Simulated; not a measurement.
Basis-set series for `[SiH3]C1=C=CN1[SiH3]`. Total charge 0; spin multiplicity 1. The structure was optimised at the PBE0-D4/def2-TZVP level.

| functional | basis | functions | energy (Eh) | HOMO (eV) | LUMO (eV) |
| --- | --- | --- | --- | --- | --- |
| PBE0-D4 | def2-SVP | 127 | -751.28668 | -5.85 | -1.94 |
| PBE0-D4 | def2-TZVPP | 306 | -751.68226 | -5.94 | -2.01 |
| ωB97M-V | def2-SVP | 127 | -751.60211 | -7.85 | 0.28 |
| ωB97M-V | def2-TZVPP | 306 | -752.00723 | -7.99 | 0.11 |

Problem. Give the rows for def2-QZVPP. (Estimate.)

Solution. The calculation gave: 
```csv
functional,basis,functions,energy (Eh),HOMO (eV),LUMO (eV)
PBE0-D4,def2-QZVPP,578,-751.71155,-5.96,-2.05
ωB97M-V,def2-QZVPP,578,-752.03412,-8.00,0.02
```

Positive LUMOs are unbound and depend on the basis.

Computed with an electronic-structure code.

Wall times of runs on this molecule (13 atoms): PBE0-D4/def2-SVP single point, 0.9 s; PBE0-D4/def2-TZVP vibrational analysis, 2.8 min. They ran on 4 threads of Intel Xeon 6975P-C. The hosts were shared, and the program was a development build.
